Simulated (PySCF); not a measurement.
Cl4Ti, triplet, geometry from GFN2-xTB (such geometries of metal compounds can be far from the true shape) (the triplet is an excited state; the ground state of TiCl4 is a closed-shell singlet); PySCF with MN15/STO-3G.

Starting point, a job that works:

The PySCF input:
```python
from pyscf import gto, scf, dft

mol = gto.Mole()
mol.atom = '''
    Ti    0.000257    0.010432    0.019913
    Cl    1.751671   -0.538335   -1.189234
    Cl    0.629398    0.500350    2.068059
    Cl   -0.974594    1.757651   -0.889601
    Cl   -1.403858   -1.678843    0.092103
'''
mol.basis = 'sto-3g'
mol.charge = 0
mol.spin = 2
mol.verbose = 5
mol.build()

mf = dft.UKS(mol)
mf.xc = 'mn15'
mf.kernel()
```

It converges to -2655.87283 Eh.

Edit:
```diff
 mol.atom = '''
-    Ti    0.000257    0.010432    0.019913
-    Cl    1.751671   -0.538335   -1.189234
-    Cl    0.629398    0.500350    2.068059
-    Cl   -0.974594    1.757651   -0.889601
-    Cl   -1.403858   -1.678843    0.092103
+Ti    0.00025670    0.01043179    0.01991298
+Cl    1.75167063   -0.53833503   -1.18923378
+Cl    0.62939803    0.50034952    2.06805868
+Cl   -0.97459407    1.75765139   -0.88960055
+Cl   -1.40385797   -1.67884312    0.09210325
+Cl   -1.40385797   -1.67884312    0.09210325
 '''
```

### Question
What happens when this is run?

### Answer
The line of atom 5 was pasted twice. The program stops before any SCF cycle: `RuntimeError: Electron number 107 and spin 2 are not consistent`.

Edit:
```diff
 mf = dft.UKS(mol)
-mf.xc = 'mn15'
+mf.func = 'mn15'
 mf.kernel()
```

### Question
What does the program do after this edit?

### Answer
The functional was set on a name that is no attribute, so the default LDA ran. The run doesn't converge: `SCF not converged.`.

Edit:
```diff
 mol.charge = 0
-mol.spin = 2
+mol.spin = 4
 mol.build()
```

### Question
What happens when this is run?

### Answer
The spin was typed as 4, another state of the same parity. The run ends without an error, but with the wrong result: -2655.58327 Eh against -2655.87283 Eh for the correct input (181.7 kcal/mol). Signs: electrons (alpha, beta) 47, 43 in place of 46, 44; <S^2> 6.00 in place of 2.00.
